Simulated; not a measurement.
All-electron atom: the berkelium ion Bk9+ in [Hg] 5f6 6p2 (the NIST ground configuration). Method: scalar-relativistic Kohn-Sham, r2SCAN, spin-polarised, spherical densities, finite nucleus; open shells are filled with parallel spins first (spin-orbit coupling, left out, can overturn this in heavy ions); meta-GGA in the generalised Kohn-Sham scheme; Fermi nuclear charge, rms radius 5.82 fm (estimated from 0.836 A^(1/3) + 0.57 fm); computed with a radial shooting solver on a logarithmic mesh with Libxc functionals.

X-ray form factor f0, the Fourier transform of the density (f0(0) = 88):

sin(theta)/lambda (1/angstrom)  f0 (electrons)
0.05                                    87.455
0.1                                     85.875
0.15                                    83.406
0.2                                     80.263
0.25                                    76.684
0.3                                     72.899
0.4                                     65.415
0.5                                     58.714
0.6                                     53.031
0.8                                     44.242
1                                       37.781
1.25                                    31.575
1.5                                     26.552
2                                       19.176

Run time: the run behind this took 0.43 s of wall time on one thread (processor not recorded).
